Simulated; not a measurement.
Values are calculated unless marked as measured or tabulated.
Lv I, 116 electrons, occupied as [Rn] 5f14 6d10 7s2 7p4 (a chosen configuration; the ground configuration is not known). Level of theory: Dirac Kohn-Sham, LDA (Slater exchange, Perdew-Wang correlation), spin-unpolarised, spherical densities, point nucleus; open shells fill j = l - 1/2 first (a radial shooting solver on a logarithmic mesh with Libxc functionals).

Normalised radial functions P(r) = r R(r) (large component), r in bohr:

r            6p3/2    7p3/2
0.0007058   0.0021   0.0006
0.0008282   0.0028   0.0008
0.0009719   0.0037   0.0010
0.001141    0.0049   0.0013
0.001349    0.0065   0.0018
0.001583    0.0086   0.0024
0.001858    0.0113   0.0031
0.00218     0.0148   0.0041
0.002559    0.0194   0.0053
0.003027    0.0255   0.0070
0.003552    0.0331   0.0091
0.004168    0.0425   0.0117
0.004892    0.0543   0.0150
0.005787    0.0697   0.0192
0.006791    0.0874   0.0241
0.007969    0.1083   0.0299
0.009352    0.1324   0.0365
0.01097     0.1591   0.0439
0.01298     0.1886   0.0520
0.01523     0.2157   0.0595
0.01788     0.2387   0.0658
0.02098     0.2526   0.0696
0.02482     0.2513   0.0692
0.02912     0.2280   0.0628
0.03418     0.1776   0.0489
0.04011     0.0973   0.0267
0.04707    -0.0100  -0.0029
0.05568    -0.1387  -0.0384
0.06534    -0.2532  -0.0699
0.07667    -0.3281  -0.0904
0.08998    -0.3303  -0.0908
0.1064     -0.2301  -0.0628
0.1249     -0.0421  -0.0107
0.1466      0.1917   0.0537
0.172       0.3907   0.1081
0.2019      0.4626   0.1267
0.2388      0.3349   0.0896
0.2802      0.0344   0.0051
0.3288     -0.3334  -0.0961
0.3859     -0.6040  -0.1669
0.4565     -0.6244  -0.1637
0.5357     -0.3453  -0.0758
0.6286      0.1382   0.0646
0.7377      0.6527   0.1998
0.8657      1.0254   0.2709
1.024       1.1607   0.2397
1.202       1.0567   0.1123
1.41        0.8138  -0.0753
1.655       0.5379  -0.2754
1.958       0.2963  -0.4523
2.297       0.1432  -0.5611
2.696       0.0585  -0.6026
3.164       0.0199  -0.5826
3.713       0.0055  -0.5156
4.392       0.0011  -0.4146
5.154       0.0002  -0.3087
6.048       0.0000  -0.2095
7.098       0.0000  -0.1282
8.396       0.0000  -0.0676
9.853       0.0000  -0.0321
11.56       0.0000  -0.0131

6p3/2: eigenvalue -80.261 eV, 4 radial nodes at r = 0.0464, 0.129, 0.284, 0.603 bohr, <r> = 1.11 bohr, 90 % of the charge inside 1.57 bohr. 7p3/2: eigenvalue -3.783 eV, 5 radial nodes at r = 0.0464, 0.128, 0.282, 0.586, 1.33 bohr, <r> = 3.44 bohr, 90 % of the charge inside 5.22 bohr.

Timing: the calculation behind this needed 0.25 s on one thread (processor not recorded).
